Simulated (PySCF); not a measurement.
Checking a proposed structure

A compound C$_{5}$H$_{9}$ClSi gives the data below (simulated from a calculation) and was assigned the structure `C#C[C@](C)(Cl)[SiH2]C`.

13C{1H} NMR (computed): δ 137.0 (CH), 133.2 (CH), 27.0 (CH2), 19.6 (CH2), 15.4 (CH2).

1H NMR (400 MHz, computed): δ 6.03 (m, 1H), 5.98 (m, 1H), 5.31 (m, 1H), 2.57 (m, 1H), 2.33 (m, 1H), 1.90 (m, 1H), 1.68 (m, 1H), 1.23 (m, 1H), 1.13 (m, 1H).

One conformer, gas phase, non-relativistic Hamiltonian. Structure optimised with GFN2-xTB; NMR shieldings at PBE0/pcSseg-1/GIAO; PySCF.

Chemical shifts δ = σref − σ; 1H, 13C vs TMS, all at this level.

(1) Compare with the shifts computed for the proposed structure, pairing carbons in order of shift.

(2) Which isomer fits?

Answers

(1) Mapped SMILES: `[CH:1]#[C:2][C@:3]([CH3:4])([Cl:5])[SiH2:6][CH3:7]`. Each H is labelled by its parent atom.

```json
{"atom": "C2", "computed for proposal": "90.4", "given list": "137.0", "difference": "-46.6"}
{"atom": "C1", "computed for proposal": "84.9", "given list": "133.2", "difference": "-48.3"}
{"atom": "C3", "computed for proposal": "51.6", "given list": "27.0", "difference": "+24.6"}
{"atom": "C4", "computed for proposal": "32.2", "given list": "19.6", "difference": "+12.6"}
{"atom": "C7", "computed for proposal": "-8.1", "given list": "15.4", "difference": "-23.5"}
```

The rms difference is 34.2 ppm and the largest -48.3 ppm at C1 (terminal alkyne carbon). The carbon types in order of shift don't match either: C, CH, C, CH3, CH3 for the proposal against CH, CH, CH2, CH2, CH2 in the data. The proposal doesn't fit.

(2) `Cl[Si@@H]1CC=CCC1`.

1. Carbon types of the structure: 2 × CH, 3 × CH2, leaving 1 H on heteroatoms.
2. δC 137.0, 133.2: alkene CH; as expected for a trigonal carbon in a double bond.
3. δC 27.0: allylic sp3 CH2; a saturated carbon with 2 carbon neighbours and no heteroatom attached.
4. δH 6.03, 5.98: hydrogen on an alkene CH; attached to an sp2 carbon and in the plane of the double bond.
5. δH 2.57, 2.33: hydrogen on an allylic sp3 CH2; allylic position.

This is the structure that produced the data.

Shifts are as computed. Against solution values, carbons near 30 ppm lie about +3 ppm off and those near 130 ppm about +5 ppm. Of 1211 compounds with measured shifts, 218 miss one by over three times the rms of a fit or turn the order of signals round; such compounds aren't used in these exercises. No couplings were computed; multiplicities are counted from neighbouring protons, with m where these are inequivalent, close in shift, in a saturated or five-membered ring or joined by F or P, and br s for small geminal =CH2 splittings.

Run times: of two timed runs behind this (PBE0/pcSseg-1 NMR shielding; inputs of 16 atoms), the shorter took 28 s of wall time and the longer 48 s, on one thread of Arm Neoverse N1 or Arm Neoverse V1. The hosts were shared with other jobs, which can slow a run.
